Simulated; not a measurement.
Reaction (ligand exchange at the Si–C bond): `F[C@H](Cl)[Si@@H]1CO1` + `SS` → `SS[SiH]1CO1` + `FCCl`

Calculated with an electronic-structure code (gas phase, PBE0-D4/def2-TZVP geometries, no zero-point term in ΔE). CCSD(T)/CBS adds triple-zeta CCSD(T) − MP2 to the extrapolated MP2 energy (def2 sets, frozen cores). This one scheme is used for every species. DFT in def2-TZVPP. B3LYP here is the variant with VWN-RPA as its local correlation; programs differ in this. HSE06 is defined as in plane-wave codes. Each species was taken in one conformer, which may not be the lowest.

| level | ΔE (kJ/mol) | difference from CCSD(T)/CBS |
| --- | --- | --- |
| LDA (SPW92) | -88.8 | 6.2 |
| PBE-D4 | -92.8 | 2.2 |
| revPBE-D4 | -93.5 | 1.5 |
| BLYP-D4 | -90.6 | 4.4 |
| r2SCAN-D4 | -94.8 | 0.2 |
| PBE0-D4 | -96.1 | -1.1 |
| B3LYP-D4 | -93.3 | 1.7 |
| r2SCANh-D4 | -95.9 | -0.9 |
| r2SCAN0-D4 | -97.3 | -2.3 |
| HSE06-D4 | -96.2 | -1.2 |
| BHLYP-D4 | -97.2 | -2.2 |
| CAM-B3LYP-D4 | -90.4 | 4.6 |
| ωB97X-V | -90.8 | 4.2 |
| ωB97M-V | -90.7 | 4.3 |
| B2PLYP | -94.0 | 1.0 |
| PBE-QIDH | -98.8 | -3.8 |
| PBE | -91.0 | 4.0 |
| BLYP | -87.2 | 7.8 |
| r2SCAN | -94.5 | 0.5 |
| PBE0 | -94.4 | 0.6 |
| B3LYP | -90.2 | 4.8 |
| r2SCANh | -95.5 | -0.5 |
| r2SCAN0 | -96.8 | -1.8 |
| HSE06 | -94.5 | 0.5 |
| BHLYP | -93.6 | 1.4 |
| CAM-B3LYP | -88.5 | 6.5 |
| RPA@PBE/def2-TZVPP | -88.4 | 6.6 |
| MP2/def2-SVP | -94.9 | 0.1 |
| CCSD/def2-SVP | -89.2 | 5.8 |
| CCSD(T)/def2-SVP | -89.5 | 5.5 |
| HF/def2-TZVPP | -97.2 | -2.2 |
| MP2/def2-TZVPP | -100.1 | -5.1 |
| CCSD/def2-TZVPP | -92.6 | 2.4 |
| CCSD(T)/def2-TZVPP | -93.7 | 1.3 |
| HF/def2-QZVPP | -96.7 | -1.7 |
| MP2/def2-QZVPP | -100.7 | -5.7 |
| SCS-MP2/def2-QZVPP | -97.6 | -2.6 |
| HF/CBS(def2) | -96.6 | -1.6 |
| MP2/CBS(def2) | -101.4 | -6.4 |
| CCSD/CBS(def2) | -93.9 | 1.1 |
| CCSD(T)/CBS | -95.0 | 0 |

Largest T1 diagnostic among the species: 0.014.

From PBE to PBE0 (25 % exact exchange), in def2-TZVPP and without D4, ΔE moves by −3.4 kJ/mol. Leaving LDA and LC-ωPBE aside and taking each functional with its dispersion term where it has one, the values spread over 8.4 kJ/mol, from PBE-QIDH to CAM-B3LYP-D4. The D4 term adds −3.1 kJ/mol with B3LYP and −1.7 kJ/mol with PBE0; it sums over pairs of atoms, weighted by their polarisabilities, and B3LYP, whose exchange is more repulsive, gets the larger term.

CCSD(T)/CBS has its own doubt, a few kJ/mol and more with outer-core shells, so smaller differences from it don't rank the levels.

Wall times of runs on species here (4 to 10 atoms): revPBE-D4/def2-TZVPP single point (4 runs), 0.55 to 3.3 s each; CCSD(T)/def2-SVP single point (4 runs), 0.2 to 8 s each; B3LYP-D4/def2-TZVPP single point (4 runs), 0.8 to 7 s each; r2SCAN-D4/def2-TZVPP single point (4 runs), 1.4 to 6.5 s each; CCSD(T)/def2-QZVPP single point (2 runs), 20 to 21 s each; PBE0-D4/def2-TZVP vibrational analysis (4 runs), 9.5 s to 4.3 min each. They ran on 2 to 4 threads of Arm Neoverse V2 or Intel Xeon Platinum 8259CL (where recorded). Some hosts were shared, and the program was a development build.
